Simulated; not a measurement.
Saddle point of C2H7BO, singlet (C₂H₇BO ([CH3][BH][O][CH3]) → CH₃B ([BH][CH2]) + CH₄O ([CH3][OH]) (still joined by a long B–O bond); bonds formed: O2–H5; bonds broken: C4–H5; bonds weakened to dative contacts: B1–O2), PBE0-D4/def2-TZVP structure:

B1  (-1.015, 0.035, 0.503)
O2  (0.029, -0.879, -0.155)
C3  (1.402, -0.756, 0.209)
C4  (-1.173, 1.124, -0.441)
H5  (-0.498, -0.182, -0.947)
H6  (-1.589, -0.413, 1.444)
H7  (1.495, -0.958, 1.278)
H8  (1.770, 0.251, -0.003)
H9  (1.977, -1.489, -0.356)
H10  (-0.331, 1.536, -1.004)
H11  (-2.068, 1.730, -0.530)
(Å)

Energies are electronic, without zero-point energy. Barriers and step energies count from the start structure reached by relaxing down the imaginary mode; all methods use the PBE0-D4 structures, on which another method's saddle can fall below an end. Computed with an electronic-structure code (basis: def2-TZVPP, with def2-QZVPP for the basis limit); correlated methods freeze the cores. B3LYP uses VWN-RPA correlation. Extrapolation: Hartree–Fock as exp(−7.88 √X), correlation as X^−2.97.

```tsv
method	barrier (eV)	step energy (eV)
SPW92	2.904	2.519
PBE-D4	3.091	2.583
BLYP-D4	3.224	2.593
r2SCAN-D4	3.271	2.658
B97M-V	3.434	2.687
PBE0-D4	3.301	2.670
B3LYP-D4	3.383	2.664
r2SCAN0-D4	3.402	2.709
BHLYP-D4	3.634	2.764
CAM-B3LYP-D4	3.443	2.704
wB97X-V	?	2.736
wB97M-V	3.359	2.638
B2PLYP	3.404	2.665
PBE-QIDH	3.421	2.713
RPA on PBE	3.374	2.605
HF	?	2.898
MP2	?	2.639
CCSD	3.532	2.666
CCSD(T)	3.405	2.614
```

Q: Fill in the withheld barriers. (To be estimated.)

A: The calculation gives: HF 4.059; wB97X-V 3.457; MP2 3.335 eV. Each is the energy of the saddle less that of the start structure, by the same method.

For comparison, the barrier by CCSD(T) at an estimated basis limit (MP2 extrapolated from triple and quadruple zeta, plus CCSD(T) − MP2 in triple zeta) is 3.400 eV.

The T1 diagnostic stays at or below 0.014.

Labels in which every atom is bracketed show which atoms are joined, not bond orders.

For scale, one of the runs: CCSD(T)/def2-TZVPP, 222 basis functions, launched by `dft run in.yaml --threads 4 --pin off --events-out ev --progress --plain --max-ram 9574MiB`. The run took 61 s on 4 CPU threads of an Arm Neoverse V1 (shared host), with 3.7 GiB of host memory at its peak.
